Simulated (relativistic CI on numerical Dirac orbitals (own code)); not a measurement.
Energy levels of Th LXII

Computed by Dirac-Coulomb-Breit CI, orbitals from a KLI potential per configuration, a model potential for QED, unscaled Slater integrals (own radial code, finite nucleus).

Configurations in the expansion (outside the closed core [Ar]): 3d10 4s, 3d10 4p, 3d10 4d, 3d10 4f, 3d10 5s, 3d10 5p, 3d10 5d, 3d10 5f, 3d10 5g, 3d9 4p2, 3d10 6s, 3d9 4s2, 3d8 4s 4p2, 3d10 6p, 3d9 4p 4d, 3d10 6d, 3d10 6f, 3d9 4p 4f, 3d9 4s 4p, 3d8 4s 4d2, 3d9 4d2, 3d10 7s, 3d9 4d 4f, 3d8 4s 4f2, 3d9 4s 4d, 3d9 4f2, 3d10 8s, 3d9 4s 4f, 3d8 4s2 4p, 3d9 4s 5s, 3d8 4s2 4d, 3d9 4s 5p, 3d8 4s2 4f, 3d9 4s 5d, 3d8 4s 4p 4d, 3d9 4s 5f. Levels of other configurations are missing.

The lowest level is 3d10 4s 2S_1/2, with 100 % of that term; Hund's rules for 3d10 4s give 2S with J = 1/2, in agreement.

| No. | Configuration | Term | J | E (eV) | % | Landé g |
| --- | --- | --- | --- | --- | --- | --- |
| 1 | 3d10 4s | 2S | 1/2 | 0.00 | 100 | 1.990 |
| 2 | 3d10 4p | 2P° | 1/2 | 142.45 | 100 | 0.654 |
| 3 | 3d10 4p | 2P° | 3/2 | 429.42 | 100 | 1.325 |
| 4 | 3d10 4d | 2D | 3/2 | 634.52 | 100 | 0.791 |
| 5 | 3d10 4d | 2D | 5/2 | 693.88 | 100 | 1.192 |
| 6 | 3d10 4f | 2F° | 5/2 | 909.44 | 100 | 0.849 |
| 7 | 3d10 4f | 2F° | 7/2 | 926.90 | 100 | 1.136 |
| 8 | 3d10 5s | 2S | 1/2 | 1715.76 | 100 | 1.995 |
| 9 | 3d10 5p | 2P° | 1/2 | 1784.65 | 100 | 0.659 |
| 10 | 3d10 5p | 2P° | 3/2 | 1921.11 | 100 | 1.329 |
| 11 | 3d10 5d | 2D | 3/2 | 2019.99 | 100 | 0.794 |
| 12 | 3d10 5d | 2D | 5/2 | 2049.10 | 100 | 1.195 |
| 13 | 3d10 5f | 2F° | 5/2 | 2145.58 | 100 | 0.852 |
| 14 | 3d10 5f | 2F° | 7/2 | 2155.36 | 100 | 1.139 |
| 15 | 3d10 5g | 2G | 7/2 | 2207.68 | 100 | 0.884 |
| 16 | 3d10 5g | 2G | 9/2 | 2211.97 | 100 | 1.107 |
| 17 | 3d9 4s2 | 2D | 5/2 | 2542.26 | 99 | 1.183 |
| 18 | 3d10 6s | 2S | 1/2 | 2577.18 | 100 | 1.997 |
| 19 | 3d10 6p | 2P° | 1/2 | 2615.67 | 100 | 0.661 |
| 20 | 3d9 4s 4p | 4P° | 5/2 | 2664.62 | 29 | 1.262 |
| 21 | 3d9 4s 4p | 2F° | 7/2 | 2674.95 | 41 | 1.228 |
| 22 | 3d9 4s 4p | 2F° | 5/2 | 2675.58 | 39 | 1.128 |
| 23 | 3d9 4s 4p | 2P° | 3/2 | 2676.99 | 37 | 1.129 |
| 24 | 3d10 6p | 2P° | 3/2 | 2691.28 | 100 | 1.330 |
| 25 | 3d9 4s2 | 2D | 3/2 | 2711.92 | 99 | 0.781 |
| 26 | 3d10 6d | 2D | 3/2 | 2746.39 | 100 | 0.796 |
| 27 | 3d10 6d | 2D | 5/2 | 2762.85 | 100 | 1.197 |
| 28 | 3d10 6f | 2F° | 5/2 | 2815.36 | 100 | 0.854 |
| 29 | 3d10 6f | 2F° | 7/2 | 2821.18 | 100 | 1.140 |
| 30 | 3d9 4p2(1S) | 2D | 5/2 | 2823.19 | 36 | 1.184 |
| 31 | 3d9 4s 4p | 4F° | 3/2 | 2834.65 | 65 | 0.614 |
| 32 | 3d9 4s 4p | 2F° | 5/2 | 2844.84 | 39 | 1.003 |
| 33 | 3d9 4s 4p | 2P° | 3/2 | 2847.30 | 29 | 1.100 |
| 34 | 3d9 4s 4p | 4D° | 1/2 | 2848.67 | 54 | 0.418 |
| 35 | 3d9 4s 4p | 4F° | 9/2 | 2951.32 | 100 | 1.320 |
| 36 | 3d9 4s 4p | 2D° | 5/2 | 2956.86 | 42 | 1.311 |
| 37 | 3d9 4s 4p | 2D° | 3/2 | 2957.18 | 35 | 1.226 |
| 38 | 3d9 4s 4p | 4D° | 7/2 | 2957.99 | 58 | 1.305 |
| 39 | 3d9 4s 4p | 2P° | 1/2 | 2958.56 | 81 | 0.798 |
| 40 | 3d9 4s 4p | 2F° | 7/2 | 2976.96 | 74 | 1.177 |
| 41 | 3d9 4s 4p | 2P° | 3/2 | 2978.32 | 69 | 1.206 |
| 42 | 3d9 4s 4p | 2D° | 5/2 | 2980.98 | 67 | 1.154 |
| 43 | 3d9 4p2(1S) | 2D | 3/2 | 2994.48 | 41 | 0.780 |
| 44 | 3d10 7s | 2S | 1/2 | 3071.55 | 100 | 1.999 |
| 45 | 3d9 4p2(3P) | 4D | 7/2 | 3101.22 | 50 | 1.303 |
| 46 | 3d9 4p2(1D) | 2G | 9/2 | 3103.31 | 63 | 1.168 |
| 47 | 3d9 4p2(3P) | 2P | 3/2 | 3104.58 | 45 | 1.277 |
| 48 | 3d9 4p2(3P) | 2F | 5/2 | 3105.50 | 41 | 1.084 |
| 49 | 3d9 4p2(1D) | 2P | 1/2 | 3106.65 | 47 | 1.263 |
| 50 | 3d9 4p2(3P) | 2D | 3/2 | 3106.99 | 55 | 0.970 |
| 51 | 3d9 4p2(3P) | 4P | 5/2 | 3108.30 | 45 | 1.307 |
| 52 | 3d9 4p2(1D) | 2F | 7/2 | 3109.69 | 68 | 1.143 |
| 53 | 3d9 4s 4p | 4P° | 1/2 | 3119.66 | 82 | 2.219 |
| 54 | 3d9 4s 4p | 4D° | 3/2 | 3124.43 | 42 | 1.343 |
| 55 | 3d9 4s 4p | 2F° | 7/2 | 3124.63 | 54 | 1.186 |
| 56 | 3d9 4s 4p | 4D° | 5/2 | 3127.08 | 40 | 1.210 |
| 57 | 3d9 4s 4p | 2P° | 1/2 | 3145.53 | 74 | 0.486 |
| 58 | 3d9 4s 4p | 2F° | 5/2 | 3147.31 | 69 | 0.939 |
| 59 | 3d9 4s 4p | 2D° | 3/2 | 3149.96 | 65 | 0.863 |
| 60 | 3d9 4s 4d | 4P | 3/2 | 3159.84 | 45 | 1.693 |
| 61 | 3d9 4s 4d | 2G | 7/2 | 3164.97 | 49 | 0.966 |
| 62 | 3d9 4s 4d | 4D | 5/2 | 3166.92 | 41 | 1.254 |
| 63 | 3d9 4s 4d | 2P | 1/2 | 3169.38 | 33 | 1.321 |
| 64 | 3d9 4s 4d | 4G | 9/2 | 3169.47 | 45 | 1.151 |
| 65 | 3d9 4s 4d | 2D | 3/2 | 3173.27 | 38 | 1.011 |
| 66 | 3d9 4s 4d | 4F | 7/2 | 3174.36 | 33 | 1.180 |
| 67 | 3d9 4s 4d | 2F | 5/2 | 3175.25 | 45 | 1.031 |
| 68 | 3d9 4s 4d | 4G | 11/2 | 3220.24 | 100 | 1.260 |
| 69 | 3d9 4s 4d | 2P | 3/2 | 3222.74 | 53 | 1.367 |
| 70 | 3d9 4s 4d | 2P | 1/2 | 3226.06 | 53 | 0.982 |

Energies count from the lowest computed level; ° marks odd parity. Percentages are summed over parent terms; the parents shown are those of the largest component, closed shells are left out there.

The mean weight of the leading LS term, summed over parents, in these 70 levels is 70 %, and that of the leading jj configuration (from the same eigenvectors) 99 %, so jj coupling describes them better and the LS labels are nominal.

At this charge energies of transitions that change n are usually good to better than 1 %, and those within a shell (Δn = 0) to a few per cent.

LS names give the leading component of a level, which can be under half, so a name can repeat, a term be missing and a line seem to break the LS rules.

The calculation behind this took 5.1 s of wall time on one thread (processor not recorded).
